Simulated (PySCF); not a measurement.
Metal series M(amd)2, each in one or more spin states. All species are isolated molecules in the gas phase. One relaxed conformer stands for each flexible species; it need not be the lowest. Multiplicities are imposed; where one is given, others were not computed.

Quantity: adiabatic spin-state energy, in eV.

A: [Fe(formamidinato)2]: multiplicity 5 minus multiplicity 3
B: [Mn(formamidinato)2]: multiplicity 4 minus multiplicity 2
C: [Ni(formamidinato)2]: multiplicity 3 minus multiplicity 1
D: [Mn(formamidinato)2]: multiplicity 6 minus multiplicity 2
E: [Co(formamidinato)2]: multiplicity 4 minus multiplicity 2

Order them by adiabatic spin-state energy (lowest first) at the level PBE-D3(BJ)/def2-TZVP // PBE-D3(BJ)/def2-SVP (PySCF).

D (-1.40 eV), B (-0.77 eV), A (0.036 eV), E (0.234 eV), C (0.424 eV)
